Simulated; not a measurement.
Reactions of `C=C([SiH3])CC`.

Calculated with an electronic-structure code (gas phase, PBE0-D4/def2-TZVP geometries, no zero-point term in ΔE). CBS: MP2 limit from def2 TZ/QZ plus the TZ coupled-cluster correction, frozen cores. This one scheme is used for every species. Functionals use def2-TZVPP. For Ga outer-core shells are correlated without core-valence functions, which leaves a few kJ/mol of doubt a bond. Scalar relativity is left out up to krypton. One conformer a species, not always the lowest.

```csv
reaction,PBE-D4 (kJ/mol),ωB97M-V (kJ/mol)
`C=C([SiH3])CC` + H₂S → `C=C([SiH3])S` + `CC`,-3,6
`C=C([SiH3])CC` + `[OH][Ga]([OH])[SH]` → `[OH][Ga]([SH])[O][SiH3]` + `C=CCC`,-87,-102
`C=C([SiH3])CC` + `Cl[SiH2]Cl` → `CC[SiH](Cl)Cl` + `C=C[SiH3]`,-39,-42
`C=C([SiH3])CC` + `OC=S` → `C=C([SiH3])OC=S` + `CC`,29,32
`C=C([SiH3])CC` + `CB(O)F` → `CCOB(C)F` + `C=C[SiH3]`,50,47
`C=C([SiH3])CC` + `COCS` → `COCSC` + `C=C(C)[SiH3]`,-3,-1
```

**Question.** Give the CCSD(T)/CBS values in the same order. (Estimate.)

**Answer.** The program gave: 6, -103, -39, 35, 49, 1 kJ/mol.

Largest T1 diagnostic: 0.018, for `OC=S`.

Wall times of runs on species here: PBE0-D4/def2-TZVP vibrational analysis (12 runs), 2.9 s to 3.2 min each. They ran on 2 to 4 threads of various Arm Neoverse and Intel Xeon processors (where recorded). Some shared hosts; development build.
